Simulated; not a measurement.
Relaxation of CH4Cl2Si (8 atoms, charge 0, multiplicity 1), to a largest force component of 0.03 eV/Å in at most 50 steps.

Computed with RKS PBE-D4/def2-SVP.

```xyz
8
Properties=species:S:1:pos:R:3:forces:R:3
Si -0.820 -0.154 0.316 0.18 0.03 0.05
H 1.429 -0.206 1.733 0.55 0.29 -0.51
Cl 2.416 0.279 0.964 -0.72 -0.30 0.45
C -0.992 1.475 -0.663 -0.07 -0.01 -0.02
H -2.086 1.624 -0.836 0.06 0.01 -0.02
H -0.629 2.344 -0.076 0.01 -0.02 0.00
H -0.500 1.452 -1.658 -0.01 0.01 0.04
Cl -0.941 -1.542 -1.281 -0.01 0.00 0.01
```

**Question.** Where does it end, and by what steps?

**Answer.** The run converged. After 9 steps the energy has fallen by 0.069 eV; H2 moved furthest, 0.51 Å.

| step | energy less start (eV) | largest force component (eV/Å) | accepted |
| --- | --- | --- | --- |
| 0 | 0.0000 | 0.717 | yes |
| 1 | -0.0384 | 0.107 | yes |
| 2 | -0.0556 | 0.125 | yes |
| 3 | -0.0638 | 0.227 | yes |
| 4 | -0.0672 | 0.059 | yes |
| 5 | -0.0675 | 0.067 | yes |
| 6 | -0.0684 | 0.092 | yes |
| 7 | -0.0673 | 0.079 | no |
| 8 | -0.0687 | 0.045 | yes |
| 9 | -0.0688 | 0.013 | yes |

```xyz
8
Properties=species:S:1:pos:R:3
Si -0.664 -0.137 0.400
H 1.069 -0.141 1.373
Cl 2.234 0.307 0.791
C -0.919 1.467 -0.585
H -1.993 1.544 -0.869
H -0.654 2.353 0.026
H -0.327 1.472 -1.524
Cl -0.869 -1.592 -1.112
```

Time of the run: 16 s on 2 threads of Arm Neoverse V2, on a shared host, peak memory 0.12 GiB.
